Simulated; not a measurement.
Reactions of CH6GeOSi (`O=[CH][GeH2][SiH3]`).

Gas-phase electronic energies from the program, PBE0-D4/def2-TZVP geometries. CBS: MP2 limit from def2 TZ/QZ plus the TZ coupled-cluster correction, frozen cores. This one scheme is used for every species. def2 core potentials past Kr. For Ge, Se, Sn outer-core shells are correlated without core-valence functions, which leaves a few kJ/mol of doubt a bond. Scalar relativity is left out up to krypton. One conformer a species, not always the lowest.

| reaction | CCSD(T)/CBS(def2) (eV) |
| --- | --- |
| `O=[CH][GeH2][SiH3]` + `NBN` → `NBNC=O` + `[SiH3][GeH3]` | ? |
| `O=[CH][GeH2][SiH3]` + `O[SiH2][SeH]` → `O[SiH2][Se][SiH3]` + `O=[CH][GeH3]` | ? |
| `O=[CH][GeH2][SiH3]` + `N=[CH][SnH3]` → `[SiH3]/N=[CH]\[SnH3]` + `O=[CH][GeH3]` | -0.13 |
| `O=[CH][GeH2][SiH3]` + `O[SiH2]N[SiH3]` → `[SiH3]N[SiH2]O[SiH3]` + `O=[CH][GeH3]` | ? |
| `O=[CH][GeH2][SiH3]` + `O[Si](O)(O)F` → `O[Si](O)(F)O[SiH3]` + `O=[CH][GeH3]` | -0.86 |
| `O=[CH][GeH2][SiH3]` + CH₄ → `[CH3][GeH2][CH]=O` + SiH₄ | 0.34 |
| `O=[CH][GeH2][SiH3]` + `C=C[SiH2]O` → `C=C[SiH2]O[SiH3]` + `O=[CH][GeH3]` | -0.88 |
| `O=[CH][GeH2][SiH3]` + SiH₄ → `[SiH3][GeH2][SiH3]` + `C=O` | -0.46 |
| `O=[CH][GeH2][SiH3]` + `CNC=N` → `CN(C=N)C=O` + `[SiH3][GeH3]` | -0.74 |
| `O=[CH][GeH2][SiH3]` + H–F → `F[SiH3]` + `O=[CH][GeH3]` | -1.08 |

Problem. Fill in the missing values. (Best estimate.)

Solution. Computed: `O=[CH][GeH2][SiH3]` + `NBN` → `NBNC=O` + `[SiH3][GeH3]`: -0.53 eV; `O=[CH][GeH2][SiH3]` + `O[SiH2][SeH]` → `O[SiH2][Se][SiH3]` + `O=[CH][GeH3]`: -0.48 eV; `O=[CH][GeH2][SiH3]` + `O[SiH2]N[SiH3]` → `[SiH3]N[SiH2]O[SiH3]` + `O=[CH][GeH3]`: -0.87 eV.

Largest T1 diagnostic: 0.015, for `C=O`.

Wall-clock times of runs on species here (2 to 14 atoms): PBE0-D4/def2-TZVP relaxation (23 runs), 0.76 s to 4 min each on 2 to 4 threads, plus one NVIDIA H100 GPU for one of the runs; PBE0-D4/def2-TZVP vibrational analysis (17 runs), 1.2 s to 4.6 min each on 2 to 4 threads. They ran on various AMD EPYC, Arm Neoverse and Intel Xeon processors (where recorded). Some hosts and some GPUs were shared, so the times are rough. The program was a development build.
